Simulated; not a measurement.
Reactions of `[CH3][Ge]([CH3])([CH3])[Br]`.

Program: an electronic-structure code. Geometries: PBE0-D4/def2-TZVP. ΔE: electronic, gas phase. CCSD(T)/CBS adds triple-zeta CCSD(T) − MP2 to the extrapolated MP2 energy (def2 sets, frozen cores). DFT in def2-TZVPP. For Br, Ge, Se outer-core shells are correlated without core-valence functions, which leaves a few kJ/mol of doubt a bond. Scalar relativity is left out up to krypton. Each species was taken in one conformer, which may not be the lowest.

```json
{"reaction": "`[CH3][Ge]([CH3])([CH3])[Br]` + `C1=CN1` → `CN1C=C1` + `[CH3][GeH]([CH3])[Br]`", "ωB97X-V (eV)": "0.57", "CCSD/CBS(def2) (eV)": "0.63", "MP2/CBS(def2) (eV)": "0.65", "ωB97M-V (eV)": "0.61", "CCSD(T)/CBS(def2) (eV)": "0.63"}
{"reaction": "`[CH3][Ge]([CH3])([CH3])[Br]` + `[SiH3]SCS` → `CSCS[SiH3]` + `[CH3][GeH]([CH3])[Br]`", "ωB97X-V (eV)": "0.36", "CCSD/CBS(def2) (eV)": "0.40", "MP2/CBS(def2) (eV)": "0.39", "ωB97M-V (eV)": "0.37", "CCSD(T)/CBS(def2) (eV)": "0.39"}
{"reaction": "`[CH3][Ge]([CH3])([CH3])[Br]` + `N=C(O)F` → `C/N=C(/O)F` + `[CH3][GeH]([CH3])[Br]`", "ωB97X-V (eV)": "0.68", "CCSD/CBS(def2) (eV)": "0.73", "MP2/CBS(def2) (eV)": "0.79", "ωB97M-V (eV)": "0.72", "CCSD(T)/CBS(def2) (eV)": "0.74"}
{"reaction": "`[CH3][Ge]([CH3])([CH3])[Br]` + `C[O][AlH][Cl]` → `[CH3][Ge]([CH3])([CH3])[Cl]` + `C[O][AlH][Br]`", "ωB97X-V (eV)": "0.09", "CCSD/CBS(def2) (eV)": "0.09", "MP2/CBS(def2) (eV)": "0.10", "ωB97M-V (eV)": "0.09", "CCSD(T)/CBS(def2) (eV)": "0.09"}
{"reaction": "`[CH3][Ge]([CH3])([CH3])[Br]` + `CC[SiH2]C#N` → `[CH3][Ge]([CH3])([CH3])[C]#N` + `CC[SiH2]Br`", "ωB97X-V (eV)": "0.10", "CCSD/CBS(def2) (eV)": "0.09", "MP2/CBS(def2) (eV)": "0.09", "ωB97M-V (eV)": "0.10", "CCSD(T)/CBS(def2) (eV)": "0.09"}
{"reaction": "`[CH3][Ge]([CH3])([CH3])[Br]` + `S[SiH2][SeH]` → `C[Se][SiH2]S` + `[CH3][GeH]([CH3])[Br]`", "ωB97X-V (eV)": "0.40", "CCSD/CBS(def2) (eV)": "0.43", "MP2/CBS(def2) (eV)": "0.43", "ωB97M-V (eV)": "0.41", "CCSD(T)/CBS(def2) (eV)": "0.42"}
```

Largest T1 diagnostic: 0.013, for `N=C(O)F`.

Wall times of runs on species here (6 to 15 atoms): PBE0-D4/def2-TZVPP single point (16 runs), 0.85 to 12 s each on 2 to 4 threads, plus one NVIDIA H100 GPU for 2 of the runs; PBE0-D4/def2-TZVP vibrational analysis (14 runs), 23 s to 6 min each on 2 to 4 threads, plus one NVIDIA H100 GPU for 3 of the runs. They ran on various AMD EPYC, Arm Neoverse and Intel Xeon processors (where recorded). Some hosts and some GPUs were shared with other jobs. The program was a development build.
